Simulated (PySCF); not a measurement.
The PySCF input:
```python
from pyscf import gto, scf, dft

mol = gto.M(
    atom='''
B    -0.000000   -0.000000   -0.799877
F     0.000000    0.000000    0.444376
''',
    basis='cc-pvtz',
    charge=0,
    spin=0,
    verbose=4,
)

mf = dft.RKS(mol)
mf.xc = 'camb3lyp'
mf = mf.density_fit(auxbasis='def2-universal-jkfit')
mf.kernel()
```

Task: What does this run give for the HOMO energy, HOMO-LUMO gap, number of basis functions, Mulliken (on the basis functions themselves) charges in atom order, nuclear repulsion energy, dipole moment?

Result: 
```json
{
 "HOMO energy": "-9.38 eV",
 "HOMO-LUMO gap": "9.65 eV",
 "number_of_basis_functions": "60",
 "Mulliken (on the basis functions themselves) charges in atom order": "B1 0.01, F2 -0.01",
 "nuclear_repulsion_energy": "19.1384 Eh",
 "dipole_moment": "1.11 D"
}
```
